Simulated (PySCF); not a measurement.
A species of formula C4H7NSi has this rotational fingerprint, computed with PBE0-D3(BJ)/def2-SVP geometry optimisation, gas phase in PySCF:

| Item | Value |
| --- | --- |
| Rotational constants | A = 5835, B = 1389, C = 1145 MHz |
| Dipole components | \|μa\| = 2.61 D, \|μb\| = 1.59 D, \|μc\| = 0.00 D |
| Inertial defect | -9.17 u·Å² |
| κ | -0.90 |

Question: Which structure is it? (One computed conformer of each.)
A. `[CH:1]#[C:2]/[CH:3]=[N:4]\[SiH2:5][CH3:6]` with C3–N4–Si5–C6 119°
B. `[CH2:1]=[N:2][SiH2:3][C:4]#[C:5][CH3:6]` with C1–N2–Si3–C4 0°
C. `[NH2:1][SiH:2]1[CH:3]=[CH:4][CH:5]=[CH:6]1` with H–N1–Si2–C3 166° and -53°
D. `[CH2:1]=[C:2]([CH3:3])[SiH2:4][C:5]#[N:6]` with C1–C2–Si4–C5 125°
E. `[N:1]#[C:2][SiH:3]1[CH2:4][CH2:5][CH2:6]1` with C2–Si3–C4–C5 -133°, Si3–C4–C5–C6 21°, C4–C5–C6–Si3 -21°, C2–Si3–C6–C5 133°
F. `[N:1]#[C:2][CH:3]1[CH2:4][SiH2:5][CH2:6]1` with C2–C3–C4–Si5 148°, C3–C4–Si5–C6 -19°, C4–Si5–C6–C3 19°, C2–C3–C6–Si5 -148°

Answer: B. It is C=N[SiH2]C#CC, an asymmetric top. The candidates at the same level (rigid rotor, commonest isotopes):

```
         SMILES  A (MHz)  B (MHz)  C (MHz)  μa (D)  μb (D)  μc (D)  Δ (u·Å²)  point group                        rotor
  N#C[SiH]1CCC1     6974     1751     1617    3.77    0.00    0.64    -48.51           Cs  near-prolate asymmetric top
C=C(C)[SiH2]C#N     4770     1756     1490    3.53    1.03    0.84    -54.51           C1               asymmetric top
 N[SiH]1C=CC=C1     5687     2495     1949    0.40    0.65    1.06    -32.11            –               asymmetric top
 N#CC1C[SiH2]C1     8367     1708     1527    3.76    0.00    0.74    -25.31           Cs  near-prolate asymmetric top
C#C/C=N\[SiH2]C     6142     1494     1362    0.89    1.16    0.62    -49.58           C1  near-prolate asymmetric top
  C=N[SiH2]C#CC     5835     1389     1145    2.61    1.59    0.00     -9.17      near Cs               asymmetric top
```

`C=C(C)[SiH2]C#N` has C 30 % too high; `N[SiH]1C=CC=C1` has B 80 % too high; `N#CC1C[SiH2]C1` has A 43 % too high; `C#C/C=N\[SiH2]C` has C 19 % too high; `N#C[SiH]1CCC1` has C 41 % too high. No structure here is proved a minimum.

Time and hardware: 6 timed runs behind this (PBE0-D3(BJ)/def2-SVP geometry optimisation; inputs of 13 atoms) took 33 s to 2.4 min of wall time each (median 63 s), on one thread of Arm Neoverse N1 or Arm Neoverse V2 (where recorded). Some hosts were shared, so the times are rough.
